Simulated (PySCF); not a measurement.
Several orderings of computed values.

All species are isolated and taken at one optimised geometry, non-relativistic unless stated; the electronic structure was computed with PySCF and density fitting.

Dipoles, sizes and rotational constants follow the conformer. The torsions of the flexible species, by atom-mapped SMILES:
- `[CH3:1][C:2]1=[CH:3][C@@H:4]1[C@@:5]1([CH3:6])[CH2:7][CH2:8][SiH2:9]1`: C3–C4–C5–C6 91°
- `[CH2:1]=[CH:2][CH2:3][O:4][SiH2:5]/[CH:6]=[CH:7]\[C:8]#[N:9]`: C1–C2–C3–O4 -121°, C2–C3–O4–Si5 164°, C3–O4–Si5–C6 -85°, O4–Si5–C6–C7 32°
- `[CH3:1][S:2](=[O:3])(=[O:4])[c:5]1[cH:6][cH:7][cH:8][s:9]1`: C1–S2–C5–C6 116°

The conformers of `FC[C@@H]1C[C@H](F)OCC[SiH2]1`, `CP1CC[Si](C)(F)CC1` and `FC[C@@H]1C[C@@H](F)OCC[SiH2]1` aren't listed.

Problem. Rank by HOMO energy, lowest first (PBE0/pcSseg-1 at GFN2-xTB geometries).
A. `N#CC1=C(C#N)C1`
B. `FC[C@@H]1C[C@H](F)OCC[SiH2]1`
C. `C(=C(C#N)C#N)=C`
D. `[C@@]1(C)([C@H]2C=C2C)CC[SiH2]1`
E. `C(CO[SiH2]/C=C\C#N)=C`
F. `CP1CC[Si](C)(F)CC1`

Solution. C (-8.76 eV), A (-8.54 eV), B (-8.43 eV), E (-7.65 eV), D (-6.76 eV), F (-6.58 eV).

Problem. Give the two extremes of that set in hartree.

Solution. `C=C=C(C#N)C#N`: -0.322 Eh; `CP1CC[Si](C)(F)CC1`: -0.242 Eh.

Problem. Rank by dipole moment, highest first (PBE0/pcSseg-1 at GFN2-xTB geometries).
A. `C=CCO[SiH2]/C=C\C#N`
B. `CC1=C[C@@H]1[C@@]1(C)CC[SiH2]1`
C. `N#CC1=C(C#N)C1`
D. `C=C=C(C#N)C#N`
E. `CS(=O)(=O)c1cccs1`

Solution. D (5.51 D), E (4.94 D), C (3.28 D), A (2.71 D), B (0.93 D).

Problem. By how much do the two ends of that ranking differ?

Solution. By 4.58 D, between `C=C=C(C#N)C#N` and `CC1=C[C@@H]1[C@@]1(C)CC[SiH2]1`.

Problem. Rank by smallest rotational constant, highest first (GFN2-xTB).
A. `C(#N)C(=C=C)C#N`
B. `N#CC1=C(C#N)C1`
C. `CC1=C[C@@H]1[C@@]1(C)CC[SiH2]1`
D. `C=CCO[SiH2]/C=C\C#N`
E. `CS(=O)(=O)C1=CC=CS1`

Solution. A (1.424 GHz), B (1.279 GHz), C (0.991 GHz), E (0.796 GHz), D (0.713 GHz).

Problem. Rank by HOMO–LUMO gap, highest first (PBE0/pcSseg-1 at GFN2-xTB geometries).
A. `CP1CC[Si](CC1)(F)C`
B. `FC[C@@H]1C[C@H](F)OCC[SiH2]1`
C. `C(C=C)O[SiH2]/C=C\C#N`
D. `FC[C@@H]1C[C@@H](F)OCC[SiH2]1`
E. `N#CC1=C(C#N)C1`
F. `C=C=C(C#N)C#N`

Solution. B (9.44 eV), D (8.95 eV), A (7.40 eV), F (6.18 eV), C (5.70 eV), E (5.11 eV).

Problem. By how much do the two ends of that ranking differ?

Solution. By 4.33 eV, between `FC[C@@H]1C[C@H](F)OCC[SiH2]1` and `N#CC1=C(C#N)C1`.

Cost: 8 timed runs behind this (PBE0/pcSseg-1 NMR shielding; inputs of 9 to 23 atoms) took 19 s to 2.6 min of wall time each (median 44 s), on one thread of various Arm Neoverse and Intel Xeon processors (where recorded). Some hosts were shared with other jobs, which can slow a run.
